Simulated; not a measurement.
Input:

Input:
```yaml
crystal:
  periodic: [false, false, false]
  atoms:
    - {symbol: Cu, position_ang: [-0.00000000, -0.00000000, -0.05332008]}
    - {symbol: H, position_ang: [0.00000000, 0.00000000, 1.54628228]}
basis:
  gaussian:
    orbitals: def2-TZVPD
hamiltonian:
  xc: {name: LC-wPBE}
magnetization: {spin_polarized: true, initial_magnetization: 2}
output: {forces: true}
```

Q: What final total energy does it print?

A: -1640.78841 Eh (LC-wPBE/def2-TZVPD). The basis has 57 functions.

This is an excited triplet: at this geometry the singlet lies 2.53 eV lower at CCSD(T)/CBS(def2-TZVPPD,def2-QZVPPD).
